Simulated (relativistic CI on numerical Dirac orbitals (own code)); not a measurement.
# Inner-shell lines of Tm XXXVIII

Computed by Dirac-Coulomb-Breit CI, separate exchange-only KLI orbitals for each configuration, model QED, valence Slater integrals scaled by 0.9 (own radial code, finite nucleus).

Configurations in the expansion (outside the closed core [Ne] 3s2 3d10): 3p6 4s2 4p2, 3p5 4s2 4p2 4d, 3p5 4s2 4p2 5s, 3p5 4s2 4p2 5d, 3p5 4s 4p3 5s, 3p6 4s 4p3. Levels of other configurations are missing.

The table holds the strongest lines. The upper levels have an inner-shell vacancy. Auger decay, open to those above the ionisation limit, is not computed, and radiative decays to configurations outside the model are missing too. Absolute energies can be off by a few tenths of a per cent, and at this charge the scaling can make term splittings too narrow, so close lines can change order. LS names give the leading component, which can be well under half, for lower levels too. Brackets number the levels in order of energy.

| λ (Å) | Upper | Lower | A (s⁻¹) | gA (s⁻¹) |
| --- | --- | --- | --- | --- |
| 6.43692 | 3p5 4s2 4p2 4d 3D°_3 [53] | 3p6 4s2 4p2 1D_2 [3] | 1.54e+13 | 1.08e+14 |
| 6.43466 | 3p5 4s2 4p2 4d 3P°_2 [94] | 3p6 4s2 4p2 3P_2 [4] | 2.59e+13 | 1.29e+14 |
| 6.43439 | 3p5 4s2 4p2 4d 3P°_2 [47] | 3p6 4s2 4p2 3P_1 [2] | 2.21e+13 | 1.11e+14 |
| 6.42822 | 3p5 4s2 4p2 4d 3D°_3 [96] | 3p6 4s2 4p2 3P_2 [4] | 3.62e+13 | 2.53e+14 |
| 6.42146 | 3p5 4s2 4p2 4d 3D°_1 [61] | 3p6 4s2 4p2 1D_2 [3] | 2.39e+13 | 7.16e+13 |
| 6.42099 | 3p5 4s2 4p2 4d 1F°_3 [97] | 3p6 4s2 4p2 3P_2 [4] | 2.37e+13 | 1.66e+14 |
| 6.42044 | 3p5 4s2 4p2 4d 3D°_1 [22] | 3p6 4s2 4p2 3P_0 [1] | 6.20e+13 | 1.86e+14 |
| 6.41985 | 3p5 4s2 4p2 4d 3P°_1 [98] | 3p6 4s2 4p2 3P_2 [4] | 3.19e+13 | 9.57e+13 |
| 6.41952 | 3p5 4s2 4p2 4d 1F°_3 [62] | 3p6 4s2 4p2 1D_2 [3] | 4.27e+13 | 2.99e+14 |
| 6.4177 | 3p5 4s2 4p2 4d 3S°_1 [56] | 3p6 4s2 4p2 3P_1 [2] | 2.78e+13 | 8.35e+13 |
| 6.41637 | 3p5 4s2 4p2 4d 1P°_1 [109] | 3p6 4s2 4p2 1S_0 [5] | 4.91e+13 | 1.47e+14 |
| 6.41304 | 3p5 4s2 4p2 4d 3D°_2 [58] | 3p6 4s2 4p2 3P_1 [2] | 1.80e+13 | 9.01e+13 |
| 6.40192 | 3p5 4s2 4p2 4d 1D°_2 [66] | 3p6 4s2 4p2 1D_2 [3] | 3.71e+13 | 1.85e+14 |
| 6.40139 | 3p5 4s2 4p2 4d 3P°_2 [105] | 3p6 4s2 4p2 3P_2 [4] | 2.67e+13 | 1.34e+14 |
| 6.3941 | 3p5 4s2 4p2 4d 3P°_1 [70] | 3p6 4s2 4p2 1D_2 [3] | 2.50e+13 | 7.51e+13 |
| 5.81975 | 3p5 4s2 4p2 4d 3P°_1 [126] | 3p6 4s2 4p2 3P_1 [2] | 2.65e+13 | 7.94e+13 |
| 5.81892 | 3p5 4s2 4p2 4d 3D°_3 [129] | 3p6 4s2 4p2 1D_2 [3] | 2.61e+13 | 1.83e+14 |
| 5.81525 | 3p5 4s2 4p2 4d 3D°_1 [119] | 3p6 4s2 4p2 3P_0 [1] | 2.97e+13 | 8.91e+13 |
| 5.81521 | 3p5 4s2 4p2 4d 3D°_2 [127] | 3p6 4s2 4p2 3P_1 [2] | 1.61e+13 | 8.04e+13 |
| 5.80623 | 3p5 4s2 4p2 4d 3D°_1 [156] | 3p6 4s2 4p2 3P_2 [4] | 2.16e+13 | 6.48e+13 |
| 5.80563 | 3p5 4s2 4p2 4d 3P°_2 [157] | 3p6 4s2 4p2 3P_2 [4] | 2.46e+13 | 1.23e+14 |
| 5.79914 | 3p5 4s2 4p2 4d 3D°_1 [165] | 3p6 4s2 4p2 1S_0 [5] | 2.22e+13 | 6.65e+13 |
| 5.79015 | 3p5 4s2 4p2 4d 3D°_3 [163] | 3p6 4s2 4p2 3P_2 [4] | 2.14e+13 | 1.50e+14 |
| 4.91783 | 3p5 4s2 4p2 5d 3D°_1 [204] | 3p6 4s2 4p2 3P_0 [1] | 3.35e+13 | 1.00e+14 |
| 4.91609 | 3p5 4s2 4p2 5d 3D°_3 [264] | 3p6 4s2 4p2 1D_2 [3] | 1.08e+13 | 7.56e+13 |
| 4.91567 | 3p5 4s2 4p2 5d 3D°_1 [248] | 3p6 4s2 4p2 3P_1 [2] | 2.70e+13 | 8.11e+13 |
| 4.91551 | 3p5 4s2 4p2 5d 1D°_2 [265] | 3p6 4s2 4p2 1D_2 [3] | 3.12e+13 | 1.56e+14 |
| 4.91551 | 3p5 4s2 4p2 5d 3D°_3 [266] | 3p6 4s2 4p2 1D_2 [3] | 1.18e+13 | 8.23e+13 |
| 4.915 | 3p5 4s2 4p2 5d 3D°_2 [250] | 3p6 4s2 4p2 3P_1 [2] | 1.78e+13 | 8.89e+13 |
| 4.91391 | 3p5 4s2 4p2 5d 1P°_1 [269] | 3p6 4s2 4p2 1D_2 [3] | 2.99e+13 | 8.98e+13 |
| 4.91291 | 3p5 4s2 4p2 5d 3D°_3 [333] | 3p6 4s2 4p2 3P_2 [4] | 2.23e+13 | 1.56e+14 |
| 4.91218 | 3p5 4s2 4p2 5d 3P°_2 [335] | 3p6 4s2 4p2 3P_2 [4] | 2.01e+13 | 1.00e+14 |
| 4.90909 | 3p5 4s2 4p2 5d 1P°_1 [356] | 3p6 4s2 4p2 1S_0 [5] | 2.75e+13 | 8.26e+13 |
| 4.5349 | 3p5 4s2 4p2 5d 3P°_2 [452] | 3p6 4s2 4p2 3P_2 [4] | 1.59e+13 | 7.94e+13 |
| 4.53424 | 3p5 4s2 4p2 5d 3D°_3 [454] | 3p6 4s2 4p2 3P_2 [4] | 1.49e+13 | 1.04e+14 |

Time and hardware: the calculation behind this took 2 s of wall time on one thread (processor not recorded).
